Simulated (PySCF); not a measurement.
An unknown is described by computed data only.

Formula: C6H13As.

| Property | Result |
| --- | --- |
| Triplet | lowest triplet excitation (Tamm–Dancoff): 3.95 eV [TDA PBE0/def2-SVPD] |
| UV, strongest line | among the 10 lowest singlet transitions: S5 at 6.70 eV (185 nm, f = 0.231) [TDDFT PBE0/def2-SVPD] |
| 1H NMR | chemical shifts (computed TMS as zero) by class: 5.34 (1 H), 5.10 (1 H), 3.14 (2 H), 2.47 (2 H), 2.02 (2 H), 1.46 (2 H), 0.91 (3 H) ppm [GIAO PBE0/pcSseg-1] |
| Rotational structure | rotational constants A, B, C: 3.005, 0.784, 0.712 GHz [PBE0-D3(BJ)/def2-SVP] |
| 13C NMR | chemical shifts (computed TMS as zero) by class: 159.6 (1 C), 119.4 (1 C), 36.9 (1 C), 31.7 (1 C), 29.4 (1 C), 14.4 (1 C) ppm [GIAO PBE0/pcSseg-1] |
| UV, first state | lowest singlet excitation: 5.79 eV (214 nm, f = 0.101) [TDDFT PBE0/def2-SVPD] |
| NMR, other nuclei | isotropic shieldings of nuclei other than C and H, by class: 1652 (1 As) ppm [GIAO PBE0/pcSseg-1] |
| Polarisability | 107.6 au [PBE0/def2-SVPD] |
| Valence photoelectron | vertical ionisation energy: 8.52 eV [ΔSCF PBE0/def2-SVPD] |
| Dipole | 0.80 D [PBE0/def2-SVPD] |

Electronic properties: PySCF, gas phase, density fitting. Levels stand in brackets. Geometry: PBE0-D3(BJ)/def2-SVP, one conformer, isolated molecule. Relativistic effects, spin–orbit coupling among them, are left out although an element past zinc is present. NMR values are class means; diastereotopic atoms form classes of their own.

Question: Give a SMILES that accounts for the data.

Answer: Numbering: `[CH2:1]=[C:2]([CH2:3][AsH2:4])[CH2:5][CH2:6][CH3:7]`. 6 carbons fall into 6 classes; from least to most shielded: fully substituted alkene carbon [C2] (159.6 ppm), terminal =CH2 carbon [C1] (119.4 ppm), allylic carbon [C5] (36.9 ppm), allylic carbon [C3] (31.7 ppm), chain CH2 carbon [C6] (29.4 ppm), methyl carbon [C7] (14.4 ppm). Hydrogen classes from least to most shielded: 1 H on a terminal =CH2 carbon, C1 (5.34 ppm), 1 H on a terminal =CH2 carbon, C1 (5.10 ppm), 2 H on an arsenic bonded to C and 2 H, As4 (3.14 ppm), 2 H on an allylic carbon, C3 (2.47 ppm, a mean of values up to 1.4 ppm apart in this geometry), 2 H on an allylic carbon, C5 (2.02 ppm), 2 H on a chain CH2 carbon, C6 (1.46 ppm), 3 H on a methyl carbon, C7 (0.91 ppm). The other shieldings belong to: 1652 ppm, arsenic bonded to C and 2 H [As4]. The first electron is taken from the HOMO, whose largest Löwdin shares are 0.26 on the terminal =CH2 carbon, 0.26 on the arsenic bonded to C and 2 H, 0.18 on the fully substituted alkene carbon and 0.11 on an allylic carbon. The optimised geometry has point group C1 and is an asymmetric top. Structure: `C=C(C[AsH2])CCC`. Computed isomers that give other values at the same levels: `CCC/C=C/C[AsH2]` (13C chemical shifts (computed TMS as zero) by class: 141.0 (1 C), 135.9 (1 C), 40.0 (1 C), 27.5 (1 C), 23.2 (1 C), 16.4 (1 C) ppm); `C[AsH]CC1CCC1` (13C chemical shifts (computed TMS as zero) by class: 34.3 (1 C), 34.2 (1 C), 32.0 (2 C), 19.3 (1 C), 5.0 (1 C) ppm); `C[C@@H](C[AsH2])C1CC1` (13C chemical shifts (computed TMS as zero) by class: 42.6 (1 C), 24.9 (1 C), 22.4 (1 C), 21.2 (1 C), 6.7 (1 C), 6.1 (1 C) ppm). The assignments are read from this structure; whether some other isomer fits the data as well wasn't checked. NMR values of atoms bound to As lack the spin–orbit term that these neighbours bring.

The values belong to the conformer `[CH2:1]=[C:2]([CH2:3][AsH2:4])[CH2:5][CH2:6][CH3:7]`: C1–C2–C3–As4 108°, C1–C2–C5–C6 78°, C2–C5–C6–C7 60°, H–As4–C3–C2 -77°, H–As4–C3–C2 -170°.

Wall times with 20 atoms in the input: PBE0/pcSseg-1 NMR shielding (4 runs), 30 to 70 s each; PBE0-D3(BJ)/def2-SVP geometry optimisation, 3 min; TDDFT PBE0/def2-SVPD, 7.4 min. They ran on one thread of Arm Neoverse N1 or Arm Neoverse V2. Each time covers all that its run computed. The hosts were shared with other jobs, which can slow a run.
